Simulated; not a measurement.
Consider the ligand exchange at a Ti–Cl bond: `CC1=CC(C(F)(F)F)=[O+][Ti-]([OH])([Cl])([Cl])[O]1` + H–F → `CC1=CC(C(F)(F)F)=[O+][Ti-]([OH])([F])([Cl])[O]1` + HCl.

Computed with an electronic-structure code on PBE0-D4/def2-TZVP structures; ΔE is electronic, products minus reactants. CCSD(T)/CBS is the MP2 limit (def2-TZVPP, def2-QZVPP) plus CCSD(T) − MP2 in def2-TZVPP, frozen cores. This one scheme is used for every species. DFT in def2-TZVPP. For Ti outer-core shells are correlated without core-valence functions, which leaves a few kJ/mol of doubt a bond. Scalar relativity is left out up to krypton. Each species was taken in one conformer, which may not be the lowest.

`CC1=CC(C(F)(F)F)=[O+][Ti-]([OH])([Cl])([Cl])[O]1`:

Z-matrix (Å, degrees):
```
Ti
O 1 1.951
O 1 1.779 2 127.6
Cl 1 2.201 2 114.9 3 -156.9
C 1 2.997 2 17.2 3 -80.2
Cl 1 2.211 2 90.2 3 100.0
O 1 2.086 2 80.0 3 -73.3
H 1 2.435 2 122.4 3 -23.0
C 5 1.531 1 139.8 2 -4.9
C 5 1.367 1 99.7 2 177.1
C 7 1.254 1 134.9 2 -8.9
F 9 1.329 5 110.2 1 -56.9
F 9 1.330 5 110.0 1 62.7
F 9 1.334 5 111.9 1 -177.2
H 10 1.078 5 120.1 1 177.5
C 11 1.492 7 117.2 1 -173.3
H 16 1.088 11 112.4 7 179.9
H 16 1.093 11 108.7 7 58.2
H 16 1.093 11 109.2 7 -58.2
```

H–F:

Z-matrix (Å, degrees):
```
F
H 1 0.920
```

`CC1=CC(C(F)(F)F)=[O+][Ti-]([OH])([F])([Cl])[O]1`:

Z-matrix (Å, degrees):
```
Ti
O 1 1.962
O 1 1.783 2 127.2
Cl 1 2.207 2 116.0 3 -160.2
C 1 2.999 2 17.5 3 -82.4
F 1 1.753 2 87.7 3 97.7
O 1 2.074 2 80.3 3 -75.6
H 1 2.429 2 123.3 3 -23.7
C 5 1.532 1 140.4 2 -4.9
C 5 1.369 1 99.3 2 177.0
C 7 1.255 1 135.2 2 -8.6
F 9 1.334 5 112.0 1 -176.3
F 9 1.329 5 110.2 1 -56.0
F 9 1.331 5 110.0 1 63.5
H 10 1.078 5 120.0 1 177.5
C 11 1.491 7 117.3 1 -173.3
H 16 1.088 11 112.4 7 -177.6
H 16 1.093 11 108.6 7 61.0
H 16 1.092 11 109.3 7 -55.4
```

HCl:

```xyz
2

Cl   -0.100    0.528   -0.346
H     0.100   -0.528    0.346
```

```tsv
species	PBE0-D4 energy (Eh)
`CC1=CC(C(F)(F)F)=[O+][Ti-]([OH])([Cl])([Cl])[O]1`	-2487.98545
H–F	-100.39410
`CC1=CC(C(F)(F)F)=[O+][Ti-]([OH])([F])([Cl])[O]1`	-2127.72283
HCl	-460.66564
```

(1) Work out ΔE.

Largest T1 diagnostic among the species: 0.021, so the coupled-cluster value is less sure than usual.

Answers

(1) ΔE = (-2127.72283) + (-460.66564) − (-2487.98545) − (-100.39410) = -0.00892 Eh = -23.4 kJ/mol. CCSD(T)/CBS gives -17.1 kJ/mol.

The D4 term adds +7.9 kJ/mol with B3LYP and +4.5 kJ/mol with PBE0; it sums over pairs of atoms, weighted by their polarisabilities, and B3LYP, whose exchange is more repulsive, gets the larger term. At CCSD(T), def2-SVP lies −21.8 kJ/mol from the extrapolated value and def2-TZVPP −7.5 kJ/mol. From PBE to PBE0 (25 % exact exchange), in def2-TZVPP and without D4, ΔE moves by +3.5 kJ/mol.

B3LYP here is the variant with VWN-RPA as its local correlation; programs differ in this.

Wall times of runs on species here (2 to 19 atoms): CCSD(T)/def2-QZVPP single point (2 runs), 0.75 to 0.95 s each on 2 threads; PBE0-D4/def2-TZVPP single point (4 runs), 0.15 to 7 s each on 2 to 11 threads, plus one NVIDIA H100 GPU for 2 of the runs; PBE0-D4/def2-TZVP vibrational analysis (2 runs), 1.2 to 1.5 s each on 2 threads; MP2/def2-QZVPP single point (2 runs), 7 to 18 s each on one NVIDIA H100 GPU, with 11 threads; PBE0-D4/def2-TZVP relaxation (4 runs), 0.65 to 51 s each on 2 to 11 threads, plus one NVIDIA H100 GPU for 2 of the runs; CCSD(T)/def2-TZVPP single point (4 runs), 0.25 s to 1.8 min each on 2 to 11 threads, plus one NVIDIA H100 GPU for 2 of the runs. The processor was AMD EPYC 7R13 (where recorded). Some hosts were shared, so the times are rough. The program was a development build.
